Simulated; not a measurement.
LaO+, closed-shell singlet (lowest of 2S+1 = 1, 3 at CCSD(T)/def2-TZVPP on PBE0 minima; our sources give no spin for the ground state, which may be another), most abundant isotopes (138.9064 and 15.9949 u). Constants from fifth-degree fits in 1/R to seven points on the lowest solution found; no spin–orbit coupling, no relativity up to Kr; ω_e x_e and α_e move by some per cent with the fit.

Correlated levels freeze the inner cores; with def2 sets outer-core shells near the valence are correlated too. CBS: X⁻³ extrapolation of the correlation energy, Hartree–Fock from the larger set.

Run with an electronic-structure code (Gaussian basis) for Hartree–Fock, density functionals and correlated methods.  La takes def2's large-core potential, without spin–orbit coupling. It is made for an empty 4f shell and so leaves out much of 4f's part in the bond, which can come out too long at both levels.

```
level                                r_e (Å)  ω_e (cm⁻¹)  ω_e x_e (cm⁻¹)  α_e (cm⁻¹)
-----------------------------------  -------  ----------  --------------  ----------
PBE/def2-TZVPP                        1.8765       850.1            2.42     0.00137
CCSD(T)/CBS(def2-TZVPP, def2-QZVPP)   1.8467       857.1            2.37     0.00141
```

Derive the rotational constants, the centrifugal constant, the fundamental, the zero-point energy and the force constant.


μ = 14.34330 u.
- PBE/def2-TZVPP: B_e = 16.8576/(μ r_e²) = 0.33378 cm⁻¹; B₀ = B_e − α_e/2 = 0.33309 cm⁻¹; D = 4B_e³/ω_e² = 2.06e-07 cm⁻¹; fundamental ω_e − 2ω_e x_e = 845 cm⁻¹; zero-point energy ω_e/2 − ω_e x_e/4 = 424 cm⁻¹; k = μ(2πcω_e)² = 611 N/m; the line J = 1 ← 0 at 2B₀ = 19.97 GHz
- CCSD(T)/CBS(def2-TZVPP, def2-QZVPP): B_e = 16.8576/(μ r_e²) = 0.34463 cm⁻¹; B₀ = B_e − α_e/2 = 0.34392 cm⁻¹; D = 4B_e³/ω_e² = 2.23e-07 cm⁻¹; fundamental ω_e − 2ω_e x_e = 852 cm⁻¹; zero-point energy ω_e/2 − ω_e x_e/4 = 428 cm⁻¹; k = μ(2πcω_e)² = 621 N/m; the line J = 1 ← 0 at 2B₀ = 20.62 GHz

The program is a code for electronic structure.
